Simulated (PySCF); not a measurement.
Species: dibromosilane, Br2H2Si.
SMILES with atom numbers: `[Br:1][SiH2:2][Br:3]` (hydrogens: H4, H5 on Si2)

Structure used (GFN2-xTB), in Å, numbered top down from 1:
```xyz
5
Br2H2Si angstrom
Br    -1.765    1.113   -0.062
Si    -0.002   -0.215    0.010
Br     1.807    1.048   -0.075
H     -0.010   -0.899    1.284
H     -0.021   -1.045   -1.174
```

The closed-shell SCF was solved with PySCF and density fitting under several settings on one GFN2-xTB geometry (grid level 2 and gas phase unless stated).

| settings | basis functions | SCF cycles | E (Eh) | HOMO (eV) | LUMO (eV) | dipole (D) |
| --- | --- | --- | --- | --- | --- | --- |
| PBE0/pcSseg-1 | 116 | 10 | -5437.8133 | -8.55 | -0.36 | 1.55 |
| PBE0/def2-SVPD | 122 | 10 | -5437.6650 | -8.57 | -0.70 | 1.36 |

Q: Estimate the row for these settings: KT3/STO-3G.

A: 
| settings | basis functions | SCF cycles | E (Eh) | HOMO (eV) | LUMO (eV) | dipole (D) |
| --- | --- | --- | --- | --- | --- | --- |
| KT3/STO-3G | 47 | 8 | -5400.5346 | -4.33 | 2.45 | 1.98 |

Q: Over all rows, what range does the HOMO–LUMO gap span?

A: From 6.78 eV (KT3/STO-3G) to 8.19 eV (PBE0/pcSseg-1). The functional of the narrowest has no exact exchange, that of the widest 25 % exact exchange.

Q: Compare two rows with the functional PBE0: PBE0/pcSseg-1 and PBE0/def2-SVPD. Which energy is lower, and by how much?

A: PBE0/pcSseg-1 (116 functions) lies 0.1483 Eh or 93 kcal/mol below PBE0/def2-SVPD (122 functions). The smaller set gives the lower energy; the two sets aren't nested, so the variational bound doesn't order them by size.

Cycle counts include a coarse-grid stage where the run had one. KT3 was designed for NMR shieldings or shifts; total energies of different functionals aren't comparable.

Wall times with 5 atoms in the input: KT3/STO-3G indirect spin-spin coupling, 2.5 s on one thread of Arm Neoverse V2; TDDFT PBE0/def2-SVPD, 8.1 s on one thread (processor not recorded); PBE0/pcSseg-1 NMR shielding, 11 s on one thread (processor not recorded). The times give a sense of scale, and aren't a controlled comparison. Some hosts were shared with other jobs.
